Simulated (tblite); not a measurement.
Start geometry of `CNC(=[O+])C(C)C` [radical] from a force field or distance geometry (Å):
```
atom  x, y, z in Å
C1     2.7998    0.4968   -0.1975
N2     1.5170   -0.1755   -0.1871
C3     0.3965    0.4431    0.2959
O4     0.3886    1.6055    0.7075
C5    -0.8645   -0.4275    0.2394
C6    -1.9952    0.1710    1.0684
C7    -1.3111   -0.5994   -1.2208
H8     3.0900    0.7478    0.8325
H9     3.5402   -0.1616   -0.6500
H10    2.6975    1.4200   -0.7739
H11    1.4681   -1.1391   -0.5010
H12   -0.6123   -1.4115    0.6505
H13   -2.3048    1.1519    0.6982
H14   -1.6668    0.3073    2.1073
H15   -2.8695   -0.4766    1.0728
H16   -2.2170   -1.2188   -1.2617
H17   -1.5275    0.3679   -1.6811
H18   -0.5378   -1.0951   -1.8177
```

Question: What comes out of this run: GFN2-xTB geometry optimisation, gas phase (tblite 0.8.0)?

Answer: 
```
atom  x, y, z in Å
C1     2.7859    0.4691   -0.0296
N2     1.5048   -0.1866   -0.1571
C3     0.3763    0.4973   -0.0105
O4     0.2134    1.6785   -0.0281
C5    -0.9104   -0.4590    0.1508
C6    -1.8674    0.1775    1.1191
C7    -1.4029   -0.5642   -1.2760
H8     3.1795    0.4025    0.9880
H9     3.4903   -0.0274   -0.6985
H10    2.6788    1.5187   -0.3012
H11    1.5104   -1.1987   -0.1384
H12   -0.5489   -1.4196    0.5278
H13   -2.2705    1.1107    0.7331
H14   -1.4036    0.3642    2.0876
H15   -2.6902   -0.5177    1.3071
H16   -2.2171   -1.2957   -1.2919
H17   -1.7968    0.3834   -1.6372
H18   -0.6403   -0.9268   -1.9633
```

The energy falls by 25.0 kJ/mol over 81 L-BFGS steps, the largest force on an atom goes from 2.46 to 0.009 eV/Å, and the atoms move by 0.300 Å rms after alignment. The bond that changes most is C3–C5 (ends: carbon bonded to C, N and O; carbon bonded to 3 C and H), which lengthens by 0.078 Å. Bonds longer at the end by more than 0.005 Å: 2 of 17; shorter: 8. Among the angles that change most is C3–C5–C7, from 109.7° to 101.9°. Among the dihedrals that turn most is H8–C1–N2–H11, from -116° to -73°. Rotational constants go from 4626, 1734, 1416 to 4655, 1677, 1521 MHz. The orientation of the end geometry is arbitrary; only internal coordinates are fixed.

On one thread, Arm Neoverse V1 (aarch64), no GPU, shared host with 32 logical CPUs at a one-minute load of 10, this took 0.48 s.

Its GFN2-xTB frequencies are all real (lowest 46 cm⁻¹).

One conformer stands for the species.

These are computed values.
